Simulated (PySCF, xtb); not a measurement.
B(H)2(Me)(HOMe) (C₂H₉BO), SMILES BC.CO (of its parts, which are bonded in the computed structure), neutral, multiplicity 1.

GFN2-xTB in xtb at its own geometry gives an orbital gap of 8.77 eV and a dipole moment of 4.97 D.

Coordinates come from a PBE-D3(BJ)/def2-SVP optimisation. The structure was generated by enumeration; whether it is a known compound was not checked.

Task: What does PBE/def2-TZVP (PySCF) give? (An estimate is asked for; the answer gives what the named calculation found.)

Result: gap 5.56 eV (levels -6.36 and -0.81 eV), dipole 4.37 D.
